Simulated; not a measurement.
Q: All-electron atom: Es+ in [Rn] 5f11 6d1 (not the ground configuration). Method: Dirac Kohn-Sham, PBEsol, spin-unpolarised, spherical densities, point nucleus; open shells fill j = l - 1/2 first; computed with a radial shooting solver on a logarithmic mesh with Libxc functionals. Some entries of the table are withheld. Estimate them.

orbital,occ.,eigenvalue (hartree),<r> (bohr)
1s1/2,2,-5105.727,0.01217
2s1/2,2,-981.2158,0.05022
2p1/2,2,-947.8384,0.04024
2p3/2,4,-743.7003,0.05149
3s1/2,2,-253.4173,0.1313
3p1/2,2,-238.3430,0.1229
3p3/2,4,-190.3989,0.1430
3d3/2,4,(1),0.1227
3d5/2,6,(2),0.1285
4s1/2,2,-67.32681,0.2836
4p1/2,2,-60.41272,0.2808
4p3/2,4,-47.45353,0.3194
4d3/2,4,-36.73985,0.3133
4d5/2,6,-34.43066,0.3244
4f5/2,6,-20.30866,0.3076
4f7/2,8,-19.67141,0.3129
5s1/2,2,-15.53287,0.5778
5p1/2,2,(3),0.5962
5p3/2,4,(4),0.6776
5d3/2,4,-5.29631,0.7428
5d5/2,6,-4.80352,0.7709
6s1/2,2,-2.32753,1.280
6p1/2,2,-1.49938,1.433
6p3/2,4,-0.99596,1.721
5f5/2,6,-0.39778,1.142
5f7/2,5,-0.33260,1.192
6d3/2,1,-0.22046,3.011
6d5/2,0,-0.19993,3.251

A: 
(1) 3d3/2 eigenvalue (hartree): -167.4328
(2) 3d5/2 eigenvalue (hartree): -158.1644
(3) 5p1/2 eigenvalue (hartree): -12.70830
(4) 5p3/2 eigenvalue (hartree): -9.37636

The calculation behind this took 0.35 s on one thread (processor not recorded).
